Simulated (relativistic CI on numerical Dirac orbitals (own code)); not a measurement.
Computed by Dirac-Coulomb-Breit CI, separate exchange-only KLI orbitals for each configuration, QED by a radiative potential, unscaled Slater integrals (own radial code, finite nucleus).

The strongest absorption lines from the ground level of an ion, among the configurations computed and to levels below about 7190 eV (vacuum wavelength in Å, gf): 2.1365 (0.32), 2.1472 (1.3), 2.1507 (0.32), 3.5958 (1.6), 3.6216 (1.3), 3.6299 (1.9), 12.274 (1), 12.365 (0.52).

(1) Which ion is it?
A. Cn XCVI
B. Cm LXXX
C. Rf LXXXVIII
D. Cn XCIV

Results:

(1) A. Cn XCVI has 17 electrons and the ground level 3s²3p⁵ ²P°3/2; the strongest line goes to 3s²3p⁴3d ²D5/2. The pattern of lines fixes the number of electrons, and along that sequence the line energies rise steadily with the charge (about as its square where n changes within one kind of shell, about linearly where n is kept but much faster in heavy ions where fine structure, which grows about as Z⁴, sets the gap, and irregularly where shells cross), which fixes Z. Configurations outside the model, such as inner-shell arrays, can give stronger lines. At this charge energies of transitions that change n are usually good to better than 1 %, and those within a shell (Δn = 0) to a few per cent.

LS names give the leading component of a level, which can be under half, so a name can repeat, a term be missing and a line seem to break the LS rules.

Run time: the run behind this took 1.1 s on one thread of Intel Xeon 6975P-C (Granite Rapids). The host was shared with other jobs.
